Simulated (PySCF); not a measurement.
# Gas-phase XPS of `C=C(C#N)[SiH2]N`, computed

C3H6N2Si.
Atom-mapped SMILES: `[CH2:1]=[C:2]([C:3]#[N:4])[SiH2:5][NH2:6]`

Computed, not measured: PySCF 2.14.0, delta-SCF UKS SCAN, pcX-2 on the ionised atom, pcseg-1 elsewhere, spin-free X2C. These are vertical core ionisation energies against the vacuum level, from separate self-consistent calculations with and without the core hole.

Task: What binding energy does each computed site have?

Result: 
```tsv
atom(s)	environment	level	binding energy (eV)	2p1/2 (eV)	above the level's lowest (eV)	count
Si5	SiH2 silicon	Si 2p3/2	107.28	107.90	0.00	1
C1	terminal =CH2 carbon	C 1s	291.08	–	0.00	1
C2	fully substituted alkene carbon	C 1s	291.47	–	+0.39	1
C3	nitrile carbon	C 1s	292.10	–	+1.02	1
N4	nitrile nitrogen	N 1s	404.70	–	0.00	1
N6	silicon-bound nitrogen	N 1s	404.88	–	+0.18	1
Si5	SiH2 silicon	Si 1s	1847.14	–	0.00	1
```

Lowest listed C 1s: C1, bonded to C (double bond) and 2 H. Highest, 1.02 eV above it: C3, bonded to N (triple bond) and C.

The 2 N 1s values lie within 0.18 eV of each other; Gaussian lines of 0.5 eV full width would blend them into one maximum.

Task: Which photon energy gives electrons from Si 2p3/2 of Si5 a kinetic energy of 150 eV, and what is their de Broglie wavelength?

Result: hν = 107.28 + 150 = 257.28 eV, recoil neglected; λ = 12.264 Å/√(E/eV) = 1.00 Å.

Task: Give the binding energy of Si 2p3/2 of Si5 in hartree and in kJ/mol.

Result: 107.28 eV = 3.9425 Eh = 10351 kJ/mol.

Spin–orbit coupling isn't in the SCF: each 2p doublet comes from a relaxed spin-free hole plus a matrix of the shell (mean-field spin–orbit coupling and the ground-state 2p splitting), with 2p3/2 averaged over its two sublevels. 2p1/2 minus 2p3/2 (ligand field included): Si 0.62 eV. Isolated species at its GFN2-xTB geometry (one conformer only).

Shape of the structure used: `[CH2:1]=[C:2]([C:3]#[N:4])[SiH2:5][NH2:6]`: C1–C2–Si5–N6 -147°, H–N6–Si5–C2 -36°, H–N6–Si5–C2 -179°.

The PySCF run behind this (12 atoms in its input) took 1.8 min on one thread of Arm Neoverse N1, with a peak memory of 0.5 GiB. The host was shared, so the time is rough.
